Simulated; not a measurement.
Reactions of `BS`.

Calculated with an electronic-structure code (gas phase, PBE0-D4/def2-TZVP geometries, no zero-point term in ΔE). CBS: MP2 limit from def2 TZ/QZ plus the TZ coupled-cluster correction, frozen cores. Small cases extrapolate CCSD(T) itself. Functionals use def2-TZVPP. B3LYP here is the variant with VWN-RPA as its local correlation; programs differ in this. No spin–orbit coupling; open shells (•) take unrestricted orbitals. For Ge outer-core shells are correlated without core-valence functions, which leaves a few kJ/mol of doubt a bond. Scalar relativity is left out up to krypton. One conformer a species, not always the lowest.

| reaction | ωB97X-V (kcal/mol) | CCSD/CBS(def2) (kcal/mol) | B3LYP-D4 (kcal/mol) |
| --- | --- | --- | --- |
| `BS` + `C=C(F)S[SiH3]` → `C=C(F)BS` + `[SiH3]S` | -15.2 | -16.4 | -15.7 |
| `BS` + `C[SiH](F)P` → `BP[SiH](C)F` + H₂S | 13.2 | 12.8 | 13.1 |
| `BS` + `[CH3]`• → `[BH]S`• + CH₄ | -1.6 | -1.4 | -1.9 |
| `BS` + `C[S][Ge]([CH3])([F])[F]` → `CSBS` + `[CH3][GeH]([F])[F]` | -6.2 | -6.1 | -6.0 |
| `BS` + `CCN[SiH2]Cl` → `BN(CC)[SiH2]Cl` + H₂S | -8.6 | -9.2 | -8.9 |

Question: Give the CCSD(T)/CBS values in the same order. (An estimate is asked.)

Answer: The calculation gave: -15.9, 12.7, -2.2, -6.3, -9.3 kcal/mol.

Largest T1 diagnostic: 0.018, for `[BH]S`•.

Extrapolated directly: `BS` + `[CH3]`• → `[BH]S`• + CH₄.

Wall times of runs on species here: PBE0-D4/def2-TZVP vibrational analysis (13 runs), 1.7 s to 3.9 min each. They ran on 2 to 4 threads of various AMD EPYC, Arm Neoverse and Intel Xeon processors (where recorded), plus one NVIDIA H100 GPU for one of the runs. Some shared hosts and GPUs; development build.
